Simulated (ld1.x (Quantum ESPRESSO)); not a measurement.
**Building the PAW potential for Mn (PBEsol, scalar-relativistic).**

```json
{
  "Element": "manganese",
  "Generator": "ld1.x (Quantum ESPRESSO) 7.5",
  "Type": "PAW",
  "Functional": "PBEsol",
  "Relativity": "scalar-relativistic",
  "Frozen core": "[Ne] 3s2",
  "Valence charge": "13",
  "Reference configuration": "3p6 3d5 4s1.5 4p0.5",
  "Partial waves": "4s (bound): rcut 1.65, rcutus 2.00 bohr; 4s channel at 3.25 Ry: rcut 1.65, rcutus 2.00 bohr; 3p (bound): rcut 1.25, rcutus 1.30 bohr; 4p (bound): rcut 1.25, rcutus 1.30 bohr; 3d (bound): rcut 1.00, rcutus 1.25 bohr; 3d channel at 1.25 Ry: rcut 1.00, rcutus 1.25 bohr",
  "Local potential": "all-electron potential smoothed inside 1.05 bohr (lloc = -1)",
  "Core correction": "a·sin(br)/r model core, default radius (ld1.x builds one for every PAW set, though the input has nlcc=.false.)",
  "Augmentation charge": "PSQ, inside the norm-conserving radii"
}
```

All-electron outer shells of the reference configuration (PBEsol, scalar-relativistic, ld1.x):

```tsv
shell	level (eV)	outermost node (bohr)	outermost maximum (bohr)
2p	-630.56	–	0.19
3s	-86.48	0.34	0.74
3p	-55.32	0.31	0.75
3d	-7.60	–	0.76
4s	-5.65	1.05	2.47
4p	-1.76	1.16	3.34
```

**Question.** Does this generation succeed?

**Answer.** No. ld1.x (Quantum ESPRESSO) 7.5 stopped with "run_pseudo: Errors in PS-KS equation": the pseudo-atom solver did not find the valence states with the expected number of nodes, which is the usual sign of a ghost state. Before that it printed "Warning: n=1, l=0 expected 0 nodes, found 1".

Time and hardware: the run behind this lasted 0.66 s of wall time on one thread (processor not recorded).
